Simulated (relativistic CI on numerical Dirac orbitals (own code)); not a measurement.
# Calculated levels, Md⁵⁶⁺

Method of calculation: Dirac-Coulomb-Breit CI, separate exchange-only KLI orbitals for each configuration, model QED (radiative potential, 1s self-energy scaled to tabulated hydrogen-like ionisation energies), unscaled Slater integrals (own radial code, finite nucleus).

Configuration list (outside the closed core [Ar] 3d10): 4s2 4p6 4d9, 4s2 4p6 4d8 4f, 4s2 4p5 4d10, 4s2 4p5 4d9 4f, 4s 4p6 4d10, 4s 4p6 4d9 4f, 4s2 4p6 4d8 5s, 4s2 4p6 4d7 4f 5s, 4s2 4p6 4d8 5p, 4s2 4p6 4d8 5d, 4s2 4p5 4d9 5s. Double excitations out of closed p, d and f shells are left out; levels of such configurations are missing from the list, as are those of other unlisted configurations, and high levels can miss mixing partners.

The lowest level is 4s2 4p6 4d9 2D_5/2, with 100 % of that term; Hund's rules for 4s2 4p6 4d9 give 2D with J = 5/2, in agreement.

```
No.   Configuration  Term     J   E (eV)    %     Next component (%)  Lifetime (s)
  1     4s2 4p6 4d9    2D   5/2    0.000  100                                     
  2     4s2 4p6 4d9    2D   3/2   89.373  100                             1.67e-07
  3      4d8(1D) 4f   2F°   5/2  322.053   28                 26 4F°      6.36e-10
  4      4d8(3F) 4f   4P°   3/2  324.321   35                 20 4D°      8.93e-11
  5      4d8(3F) 4f   4F°   7/2  325.420   39                 19 2G°      3.69e-10
  6      4d8(3F) 4f   2I°  13/2  328.449   45                 31 4I°              
  7      4d8(3F) 4f   4G°   9/2  330.183   33                 22 2H°      3.15e-04
  8      4d8(1D) 4f   2F°   5/2  330.706   38                 19 4F°      5.00e-08
  9      4d8(3F) 4f   4H°  11/2  332.336   36                 29 2H°      3.22e-03
 10      4d8(1D) 4f   2G°   7/2  335.736   34                 23 4F°      5.87e-09
 11      4d8(1D) 4f   2D°   3/2  336.737   48                 23 4D°      6.88e-09
 12      4d8(1D) 4f   2H°   9/2  339.708   37                 25 2G°      3.74e-04
 13      4d8(1D) 4f   2P°   1/2  340.668   50                 46 4D°      3.42e-08
 14      4d8(1S) 4f   2F°   5/2  351.261   52                 23 4G°      1.85e-08
 15      4d8(3F) 4f   4I°  15/2  351.978   83                 17 2K°      1.20e-05
 16      4d8(3F) 4f   2P°   1/2  352.609   47                 31 2S°      1.46e-09
 17      4d8(3F) 4f   2G°   9/2  353.344   53                 32 4F°      2.36e-06
 18      4d8(3F) 4f   4H°  13/2  355.613   68                 28 2I°      1.08e-05
 19      4d8(1D) 4f   2P°   3/2  357.885   34    28 4s2 4p5 4d10 2P°      4.17e-11
 20      4d8(3F) 4f   2F°   7/2  358.695   49                 23 4D°      1.67e-09
 21      4d8(1D) 4f   2H°  11/2  359.259   47                 46 4G°      7.22e-06
 22      4d8(1D) 4f   2G°   9/2  365.390   46                 37 4F°      5.92e-06
 23      4d8(1D) 4f   2D°   5/2  368.766   47                 27 2F°      5.32e-10
 24      4d8(3F) 4f   4G°  11/2  368.973   50                 41 2H°      5.54e-06
 25      4d8(3P) 4f   2D°   3/2  372.005   37                 35 2P°      1.39e-11
 26  4s2 4p6 4d8 4f   2G°   7/2  379.230   23                 22 4F°      1.12e-12
 27      4d8(1G) 4f   2F°   5/2  379.596   26                 19 2D°      1.07e-12
 28      4d8(1S) 4f   2F°   7/2  379.933   51                 22 4D°      3.38e-10
 29    4s2 4p5 4d10   2P°   3/2  385.726   49  13 4s2 4p6 4d8 4f 2P°      1.49e-12
 30      4d8(3P) 4f   4F°   3/2  408.163   76                 13 2D°      4.26e-10
 31      4d8(3F) 4f   4D°   1/2  412.578   43                 33 4P°      2.78e-10
 32      4d8(3P) 4f   4F°   5/2  413.262   35                 35 4G°      1.05e-10
 33      4d8(3F) 4f   4I°  11/2  415.605   61                 24 2I°      1.31e-07
 34      4d8(3F) 4f   4D°   3/2  416.483   33                 28 2P°      8.35e-11
 35      4d8(3F) 4f   4H°   9/2  416.728   47                 30 2G°      1.33e-07
 36      4d8(3F) 4f   4H°   7/2  417.513   35                 27 4G°      9.57e-11
 37      4d8(1G) 4f   2K°  13/2  419.217   77                 15 2I°      5.14e-07
 38      4d8(3P) 4f   2G°   9/2  421.873   31                 26 2H°      2.46e-07
 39      4d8(1G) 4f   2D°   5/2  422.994   33                 29 2F°      2.50e-09
 40      4d8(3P) 4f   4D°   1/2  425.332   59                 20 2P°      1.39e-09
 41      4d8(1G) 4f   2F°   7/2  425.869   44                 28 2G°      4.61e-11
 42      4d8(3P) 4f   4D°   3/2  430.476   51                 22 2D°      7.81e-11
 43      4d8(3P) 4f   4G°   5/2  432.050   34                 27 2D°      5.16e-11
 44      4d8(1G) 4f   2I°  11/2  432.709   69                 21 2H°      4.16e-07
 45      4d8(3P) 4f   4G°   7/2  433.258   47                 29 2G°      7.84e-11
```

Energies count from the lowest computed level; ° marks odd parity; lifetimes are radiative, by E1, M1, E2, M2, E3 decay to levels of this space only; some are left blank where a channel outside the calculation adds to the decay or the decay crosses a small, uncertain gap. Percentages are summed over parent terms; the parents shown are those of the largest component, closed shells are left out there.

The mean weight of the leading LS term, summed over parents, in these 45 levels is 48 %, and that of the leading jj configuration (from the same eigenvectors) 95 %, so jj coupling describes them better and the LS labels are nominal.

At this charge energies of transitions that change n are usually good to better than 1 %, and those within a shell (Δn = 0) to a few per cent.

LS names give the leading component of a level, which can be under half, so a name can repeat, a term be missing and a line seem to break the LS rules.

Timing: the calculation behind this needed 0.87 s of wall time on one thread of Intel Xeon Platinum 8375C (Ice Lake). The host was shared, so the time is rough.
